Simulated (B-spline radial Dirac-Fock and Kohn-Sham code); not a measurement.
Method: ΔSCF Dirac-Fock with Breit, self-energy and vacuum polarisation, finite nucleus, configuration average. Computed with a radial atomic solver. Free neutral atoms.

**Question.** Order these X-ray lines by photon energy, lowest first.
A. No Lγ3
B. Dy Kβ2'
C. Yb Kβ2''
D. Es Lγ1
E. Ho Kα1
F. Eu Kβ2''

**Answer.** D (24831.2 eV), A (27757.4 eV), E (47544.3 eV), F (48219.3 eV), B (53482.7 eV), C (60927.5 eV).
